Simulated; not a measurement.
Polarisabilities and homonuclear dispersion coefficients (atomic units). Calculated with a radial shooting solver on a logarithmic mesh with Libxc functionals: scalar-relativistic Kohn-Sham, LB94 model potential, spin-polarised, spherical densities, finite nucleus; open shells are filled with parallel spins first (spin-orbit coupling, left out, can overturn this in heavy ions); Fermi nuclear charge, rms radius of each element as measured or else 0.836 A^(1/3) + 0.57 fm. Response by self-consistent Sternheimer equations with the Hartree and adiabatic LDA kernel, the relativistic mass of each level held fixed and spin-orbit coupling left out. For heavy and open-shell atoms this level of theory can miss by tens of per cent. "Uncoupled" leaves out the induced potential. Quadrupole and octupole values are given only where no p, d or f shell is open.

| species | configuration | alpha1 (bohr^3) | alpha1, uncoupled | alpha2 (bohr^5) | alpha3 (bohr^7) | C6 | C8 | recommended alpha1 |
|---|---|---|---|---|---|---|---|---|
| Ac | [Rn] 6d1 7s2 | 145.1 | 305.6 | - | - | 2488 | - | 203 +/- 12 |
| Ac+ | [Rn] 7s2 | 83.08 | 142.9 | 2788 | 28710 | 1111 | 89680 | - |
| Ac2+ | [Rn] 7s1 | 44.43 | 63.88 | - | - | 399.6 | - | - |
| Ac3+ | [Rn] | 10.04 | 17.06 | 41.82 | 318.1 | 79.60 | 1703 | - |
| Ac4+ | [Hg] 6p5 | 7.934 | 13.26 | - | - | 55.24 | - | - |
| Ac5+ | [Hg] 6p4 | 6.345 | 10.49 | - | - | 38.87 | - | - |
| Ac6+ | [Hg] 6p3 | 5.139 | 8.450 | - | - | 27.80 | - | - |

Recommended values: Schwerdtfeger and Nagle, table of static dipole polarisabilities (2023 update), measured or computed.

Cost: 7 timed runs behind this took 1.5 to 4.7 s of wall time each (median 1.8 s), on one thread (processor not recorded).
